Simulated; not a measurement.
The input (input.yaml):

```yaml
crystal:
  periodic: [false, false, false]
  atoms:
    - { symbol: B, position_ang: [-0.641766, 0.924441, -0.206405] }
    - { symbol: B, position_ang: [0.398137, -0.403706, -0.287697] }
    - { symbol: O, position_ang: [1.033867, -0.847506, 0.845694] }
    - { symbol: F, position_ang: [0.67813, -1.011804, -1.442862] }
    - { symbol: H, position_ang: [-1.813471, 0.802385, 0.028834] }
    - { symbol: H, position_ang: [-0.246803, 2.051803, -0.315462] }
    - { symbol: H, position_ang: [0.591906, -1.515621, 1.377897] }
basis:
  gaussian: { orbitals: "6-31G*" }
hamiltonian:
  xc: pbe0
  dispersion: d4
phonons: {}
```

Run as:

```bash
$ dft run input.yaml --threads 1 --pin off --max-ram 2048MiB --backend cpu --events-out ev --progress --plain --runs-dir out
```

Hardware: 1 thread of Intel(R) Xeon(R) 6975P-C (Granite Rapids) (shared host).

Roughly how long does this run take, and how much memory?

31 s, with a peak of 0.24 GiB, for 0 ionic steps.
